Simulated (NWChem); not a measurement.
System: C₂H₁₀BN; SMILES of its parts B.CNC

NWChem input:

```
start job
memory heap 200 mb stack 900 mb global 1100 mb
geometry units angstroms noautoz
  B      0.106160     1.566625     0.000000
  H     -0.373538     2.046255    -1.021275
  H      1.333371     1.567107     0.000000
  H     -0.373538     2.046255     1.021275
  C      0.103959    -0.695934    -1.217118
  N     -0.335088    -0.004065     0.000000
  C      0.103959    -0.695934     1.217118
  H     -0.235158    -1.744009    -1.228662
  H      1.200835    -0.662243    -1.257523
  H     -0.287628    -0.161289    -2.090768
  H     -1.356442     0.017266     0.000000
  H     -0.235158    -1.744009     1.228662
  H      1.200835    -0.662243     1.257523
  H     -0.287628    -0.161289     2.090768
end
basis spherical
  * library def2-svpd
end
dft
  xc xcamb88 1.00 lyp 0.81 vwn_5 0.19 hfexch 1.00
  cam 0.33 cam_alpha 0.19 cam_beta 0.46
  iterations 150
  mulliken
end
task dft gradient
```

Excerpt of the output:

```
             Northwest Computational Chemistry Package (NWChem) 7.3.0
             --------------------------------------------------------

 CS  symmetry detected

                             Geometry "geometry" -> ""
                             -------------------------

 Output coordinates in angstroms (scale by  1.889725989 to convert to a.u.)

  No.       Tag          Charge          X              Y              Z
 ---- ---------------- ---------- -------------- -------------- --------------
    1 B                    5.0000     0.10626409    -1.56672021     0.00000000
    2 H                    1.0000    -0.37323415    -2.04654992    -1.02127500
    3 H                    1.0000     1.33347518    -1.56669119     0.00000000
    4 H                    1.0000    -0.37323415    -2.04654992     1.02127500
    5 C                    6.0000     0.10312093     0.69583768    -1.21711800
    6 N                    7.0000    -0.33563793     0.00378591     0.00000000
    7 C                    6.0000     0.10312093     0.69583768     1.21711800
    8 H                    1.0000    -0.23643247     1.74377137    -1.22866200
    9 H                    1.0000     1.20001086     0.66260343    -1.25752300
   10 H                    1.0000    -0.28824340     0.16102966    -2.09076800
   11 H                    1.0000    -1.35698296    -0.01797039     0.00000000
   12 H                    1.0000    -0.23643247     1.74377137     1.22866200
   13 H                    1.0000     1.20001086     0.66260343     1.25752300
   14 H                    1.0000    -0.28824340     0.16102966     2.09076800

 Effective nuclear repulsion energy (a.u.)     135.9615769734

      Symmetry information
      --------------------

 Group name             Cs
 Group number              2
 Group order               2
 No. of unique centers     9

                                 NWChem DFT Module
                                 -----------------

 Summary of "ao basis" -> "ao basis" (spherical)
 ------------------------------------------------------------------------------
       Tag                 Description            Shells   Functions and Types
 ---------------- ------------------------------  ------  ---------------------
 B                         def2-svpd                 8       20   4s2p2d
 H                         def2-svpd                 4        8   2s2p
 C                         def2-svpd                 8       20   4s2p2d
 N                         def2-svpd                 8       20   4s2p2d

      Symmetry analysis of basis
      --------------------------

        a'         92
        a"         68

            General Information
            -------------------
          SCF calculation type: DFT
          Wavefunction type:  closed shell.
          No. of atoms     :    14
          No. of electrons :    34
           Alpha electrons :    17
            Beta electrons :    17
          Charge           :     0
          Spin multiplicity:     1
          Use of symmetry is: on ; symmetry adaption is: on
          Maximum number of iterations: 150
          AO basis - number of functions:   160
                     number of shells:    72
          Convergence on energy requested:  1.00D-06
          Convergence on density requested:  1.00D-05
          Convergence on gradient requested:  5.00D-04

              XC Information
              --------------
                     Hartree-Fock (Exact) Exchange  1.000
                   CAM-Becke88 Exchange Functional  1.000
                      VWN V Correlation Functional  0.190 local
              Lee-Yang-Parr Correlation Functional  0.810

           Range-Separation Parameters
           ---------------------------
           Alpha           :  0.19
           Beta            :  0.46
           Gamma           :  0.33
           Short-Range HF  :     F

             Grid Information
             ----------------
          Grid used for XC integration:  medium
          Radial quadrature: Mura-Knowles
          Angular quadrature: Lebedev.
          Tag              B.-S. Rad. Rad. Pts. Rad. Cut. Ang. Pts.
          ---              ---------- --------- --------- ---------
          B                   0.85       49          10.0       434
          H                   0.35       45          12.0       434
          C                   0.70       49          11.0       434
          N                   0.65       49           8.0       434
          Grid pruning is: on
          Number of quadrature shells:   417
          Spatial weights used:  Erf1

      Superposition of Atomic Density Guess
      -------------------------------------

 Sum of atomic energies:        -158.99158096

      Non-variational initial energy
      ------------------------------

 Total energy =    -161.797599
 1-e energy   =    -480.737942
 2-e energy   =     182.978766
 HOMO         =      -0.380489
 LUMO         =       0.046635

      Symmetry analysis of molecular orbitals - initial
      -------------------------------------------------

  Numbering of irreducible representations:

     1 a'          2 a"

  Orbital symmetries:

     1 a'          2 a'          3 a"          4 a'          5 a'
     6 a"          7 a'          8 a'          9 a'         10 a"
    11 a'         12 a"         13 a'         14 a"         15 a'
    16 a'         17 a"         18 a'         19 a'         20 a'
    21 a"         22 a'         23 a'         24 a"         25 a'
    26 a"         27 a'

     ---------------------------------------------
      Total Density - Mulliken Population Analysis
     ---------------------------------------------

    Atom       Charge   Shell Charges
 -----------   ------   -------------------------------------------------------
    1 B    5     6.06   1.99  0.93  0.87 -0.08  1.59  0.69  0.06  0.03
    2 H    1     0.82   0.75  0.07  0.01 -0.02
    3 H    1     0.84   0.75  0.07  0.01  0.01
    4 H    1     0.82   0.75  0.07  0.01 -0.02
    5 C    6     5.51   1.99  0.97 -0.25  0.06  1.94  0.69  0.03  0.08
    6 N    7     8.02   1.99  1.00  0.37  0.35  2.30  1.58  0.02  0.41
    7 C    6     5.51   1.99  0.97 -0.25  0.06  1.94  0.69  0.03  0.08
    8 H    1     0.96   0.70  0.23  0.02  0.01
    9 H    1     0.90   0.70  0.15  0.02  0.02
   10 H    1     1.03   0.70  0.28  0.02  0.03
   11 H    1     0.67   0.63 -0.00  0.03  0.01
   12 H    1     0.96   0.70  0.23  0.02  0.01
   13 H    1     0.90   0.70  0.15  0.02  0.02
   14 H    1     1.03   0.70  0.28  0.02  0.03

   convergence    iter        energy       DeltaE   RMS-Dens  Diis-err
 ---------------- ----- ----------------- --------- --------- ---------
 d= 0,ls=0.0,diis     1   -161.5621109607 -2.98D+02  1.29D-02  4.45D-01
 d= 0,ls=0.0,diis     2   -161.6051376281 -4.30D-02  2.91D-03  1.17D-01
 d= 0,ls=0.0,diis     3   -161.6163640291 -1.12D-02  8.39D-04  2.61D-02
 d= 0,ls=0.0,diis     4   -161.6190803005 -2.72D-03  2.87D-04  1.19D-03
 d= 0,ls=0.0,diis     5   -161.6192158803 -1.36D-04  4.59D-05  2.99D-05
  Resetting Diis
 d= 0,ls=0.0,diis     6   -161.6192195711 -3.69D-06  1.56D-05  3.12D-06
 d= 0,ls=0.0,diis     7   -161.6192199764 -4.05D-07  4.63D-06  7.54D-08

         Total DFT energy =     -161.619219976374
      One electron energy =     -484.301250234348
           Coulomb energy =      212.116698329567
    Exchange-Corr. energy =      -25.396245044989
 Nuclear repulsion energy =      135.961576973397

 Numeric. integr. density =       34.000038420949

                  Occupations of the irreducible representations
                  ----------------------------------------------

                     irrep           alpha         beta
                     --------     --------     --------
                     a'               11.0         11.0
                     a"                6.0          6.0

                       DFT Final Molecular Orbital Analysis
                       ------------------------------------

 Vector   15  Occ=2.000000D+00  E=-3.981602D-01  Symmetry=a'
              MO Center= -4.1D-03, -5.9D-01, -3.7D-15, r^2= 3.1D+00
   Bfn.  Coefficient  Atom+Function         Bfn.  Coefficient  Atom+Function
  ----- ------------  ---------------      ----- ------------  ---------------
     3      0.466341   1 B  s                70     -0.387361   6 N  py
     6      0.274419   1 B  py               73      0.235793   6 N  py
    68      0.182202   6 N  s                67     -0.152767   6 N  s
    69      0.151728   6 N  px              105     -0.151916   8 H  s
   137     -0.151916  12 H  s                29      0.149493   3 H  s

[...]

                         DFT ENERGY GRADIENTS

    atom               coordinates                        gradient
                 x          y          z           x          y          z
   1 B       0.200810  -2.960672   0.000000   -0.000150   0.001597   0.000000
   2 H      -0.705310  -3.867419  -1.929930   -0.000972  -0.000922  -0.001918
   3 H       2.519903  -2.960617   0.000000    0.002458  -0.000185   0.000000
   4 H      -0.705310  -3.867419   1.929930   -0.000972  -0.000922   0.001918
   5 C       0.194870   1.314943  -2.300020   -0.002011  -0.001757   0.004644
   6 N      -0.634264   0.007154   0.000000    0.003503   0.002079   0.000000
   7 C       0.194870   1.314943   2.300020   -0.002011  -0.001757  -0.004644
   8 H      -0.446793   3.295250  -2.321835   -0.000383   0.002143  -0.000701
   9 H       2.267692   1.252139  -2.376374    0.001656  -0.000219  -0.000469
  10 H      -0.544701   0.304302  -3.950979   -0.000351  -0.001093  -0.001593
  11 H      -2.564326  -0.033959   0.000000   -0.001692   0.000207   0.000000
  12 H      -0.446793   3.295250   2.321835   -0.000383   0.002143   0.000701
  13 H       2.267692   1.252139   2.376374    0.001656  -0.000219   0.000469
  14 H      -0.544701   0.304302   3.950979   -0.000351  -0.001093   0.001593
```

Level: CAM-B3LYP/def2-SVPD. Structure relaxed at the PBE0/def2-SVP level.
